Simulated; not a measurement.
The mean radii <r> (bohr) of the occupied orbitals of an atom or ion are listed with their occupations. All-electron calculation, scalar-relativistic Kohn-Sham, r2SCAN, spin-polarised, spherical densities, finite nucleus; meta-GGA in the generalised Kohn-Sham scheme; Fermi nuclear charge, rms radius of each element as measured or else 0.836 A^(1/3) + 0.57 fm. Program: a radial shooting solver on a logarithmic mesh with Libxc functionals.

| orbital | occ. | <r> |
|---|---|---|
| 1s up | 1 | 0.01279 |
| 1s down | 1 | 0.01279 |
| 2s up | 1 | 0.05305 |
| 2s down | 1 | 0.05305 |
| 2p up | 3 | 0.04980 |
| 2p down | 3 | 0.04978 |
| 3s up | 1 | 0.1288 |

Name the element and its charge. Open shells, if any, are filled with parallel spins first.

Answer. Z = 96, curium, charge +85: Cm85+ in [Ne] 3s1. The 1s radius gives Z: for a bare nucleus <r> = (2 gamma + 1)/(2Z) with gamma = sqrt(1 - (Z/c)^2), 0.01264 bohr for Z = 96, and screening makes it slightly larger (0.01279 here). The occupations add up to 11, and the charge is Z minus that.

Run time: the run behind this took 0.08 s of wall time on one thread (processor not recorded).
